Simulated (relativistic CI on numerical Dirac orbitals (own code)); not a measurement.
# Sensitivity of the levels of Hs70+ to α and to the nuclear radius

Method of calculation: Dirac-Coulomb-Breit CI, orbitals from a KLI potential per configuration, derivatives by finite differences, unscaled Slater integrals, QED left out (own radial code, finite nucleus).

Configurations in the expansion (outside the closed core [Ar] 3d10): 4s2 4p6 4d2, 4s2 4p6 4d 4f, 4s2 4p6 4f2, 4s2 4p5 4d3, 4s2 4p4 4d4, 4s 4p6 4d2 4f, 4p6 4d4, 4s2 4p6 4f 5s. Levels of other configurations are missing.

With x = (α/α₀)² − 1 an excitation energy changes as ω = ω₀ + qx; K = 2q/ω₀ is the relative enhancement. Terms are leading LS components, so labels can repeat. The field-shift factor is F = δν/δ⟨r²⟩ for the transition from the lowest level.

Lowest level 4s2 4p6 4d2 3F_2.

```tsv
Level	ω₀ (cm⁻¹)	q (cm⁻¹)	K	F (GHz/fm²)
4s2 4p6 4d2 3P_0	121801	13050	0.214	0.784
4s2 4p6 4d2 3F_3	1070697	1.144e+06	2.14	238
4s2 4p6 4d2 3P_2	1123929	1.145e+06	2.04	240
4s2 4p6 4d2 3P_1	1146924	1.15e+06	2	241
4s2 4p6 4d2 1G_4	1150916	1.143e+06	1.99	243
4s2 4p6 4d2 3F_4	2184884	2.287e+06	2.09	478
4s2 4p6 4d2 1D_2	2227099	2.292e+06	2.06	481
4s2 4p6 4d2 1S_0	2340062	2.296e+06	1.96	483
4s2 4p5 4d3 3D°_2	2392874	222400	0.186	288
4s2 4p5 4d3 3P°_1	2437172	237700	0.195	298
4s2 4p5 4d3 3P°_0	2442932	221700	0.182	300
4s2 4p5 4d3 3F°_3	2459079	220100	0.179	285
4s2 4p5 4d3 5F°_3	3395196	1.357e+06	0.799	524
4s2 4p5 4d3 5S°_2	3432685	1.359e+06	0.792	526
4s2 4p5 4d3 5G°_4	3435001	1.357e+06	0.79	522
4s2 4p5 4d3 5D°_2	3470814	1.368e+06	0.788	539
4s2 4p5 4d3 5D°_1	3472421	1.36e+06	0.783	535
4s2 4p5 4d3 3G°_5	3486229	1.355e+06	0.777	521
4s2 4p5 4d3 5D°_0	3488495	1.361e+06	0.78	535
4s2 4p5 4d3 3H°_6	3490108	1.347e+06	0.772	515
4s2 4p5 4d3 3F°_4	3491332	1.354e+06	0.775	537
4s2 4p5 4d3 3G°_3	3492420	1.359e+06	0.778	535
4s2 4p5 4d3 3G°_4	3537885	1.355e+06	0.766	532
```

At this charge energies of transitions that change n are usually good to better than 1 %, and those within a shell (Δn = 0) to a few per cent.
